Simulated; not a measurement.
Reactions of C2H8SeSi, SMILES `C[SiH2][Se]C`.

Isolated molecules relaxed with PBE0-D4/def2-TZVP; ΔE leaves out vibrations. CBS: MP2 limit from def2 TZ/QZ plus the TZ coupled-cluster correction, frozen cores. This one scheme is used for every species. Functionals use def2-TZVPP. For Ge, Se outer-core shells are correlated without core-valence functions, which leaves a few kJ/mol of doubt a bond. Scalar relativity is left out up to krypton. Each species was taken in one conformer, which may not be the lowest. Close contacts that the SMILES don't draw, and that count in the energies: O···B 1.67 Å in `BC(O)CC`.

```json
{"reaction": "`C[SiH2][Se]C` + `[AlH2][SiH3]` → `C[SiH2][SiH2][AlH2]` + `C[SeH]`", "B2PLYP (kJ/mol)": "56", "CCSD(T)/CBS(def2) (kJ/mol)": "56"}
{"reaction": "`C[SiH2][Se]C` + `P[NH][ZnH]` → `C[SiH2][NH][ZnH]` + `C[Se]P`", "B2PLYP (kJ/mol)": "-39", "CCSD(T)/CBS(def2) (kJ/mol)": "-39"}
{"reaction": "`C[SiH2][Se]C` + `CCCF` → `CCCCF` + `C[Se][SiH3]`", "B2PLYP (kJ/mol)": "45", "CCSD(T)/CBS(def2) (kJ/mol)": "46"}
{"reaction": "`C[SiH2][Se]C` + `C[SiH](S)Cl` → `C[SiH2]S[SiH](C)Cl` + `C[SeH]`", "B2PLYP (kJ/mol)": "-4", "CCSD(T)/CBS(def2) (kJ/mol)": "-7"}
{"reaction": "`C[SiH2][Se]C` + `[CH3][GeH]([F])[Cl]` → `C[Se][Ge]([CH3])([F])[Cl]` + `C[SiH3]`", "B2PLYP (kJ/mol)": "-4", "CCSD(T)/CBS(def2) (kJ/mol)": "-1"}
{"reaction": "`C[SiH2][Se]C` + `SBCl` → `CSBCl` + `C[Se][SiH3]`", "B2PLYP (kJ/mol)": "50", "CCSD(T)/CBS(def2) (kJ/mol)": "53"}
{"reaction": "`C[SiH2][Se]C` + `BN[SiH3]` → `BN([SiH3])[SiH2]C` + `C[SeH]`", "B2PLYP (kJ/mol)": "18", "CCSD(T)/CBS(def2) (kJ/mol)": "17"}
{"reaction": "`C[SiH2][Se]C` + `BO` → `BO[SiH2]C` + `C[SeH]`", "B2PLYP (kJ/mol)": "-31", "CCSD(T)/CBS(def2) (kJ/mol)": "-24"}
{"reaction": "`C[SiH2][Se]C` + `BC(O)CC` → `BC(O)[SiH2]C` + `CC[Se]C`", "B2PLYP (kJ/mol)": "75", "CCSD(T)/CBS(def2) (kJ/mol)": "79"}
{"reaction": "`C[SiH2][Se]C` + `CO[CH2][ZnH]` → `CO[SiH2][Se]C` + `C[CH2][ZnH]`", "B2PLYP (kJ/mol)": "-131", "CCSD(T)/CBS(def2) (kJ/mol)": "-133"}
```

Largest T1 diagnostic: 0.016, for `P[NH][ZnH]`.

Wall-clock times of runs on species here (5 to 15 atoms): PBE0-D4/def2-TZVPP single point (27 runs), 0.65 to 8.5 s each on 2 to 4 threads, plus one NVIDIA H100 GPU for 4 of the runs; PBE0-D4/def2-TZVP vibrational analysis (21 runs), 13 s to 4 min each on 2 to 4 threads, plus one NVIDIA H100 GPU for one of the runs. They ran on various AMD EPYC, Arm Neoverse and Intel Xeon processors (where recorded). Some hosts and some GPUs were shared, so the times are rough. The program was a development build.
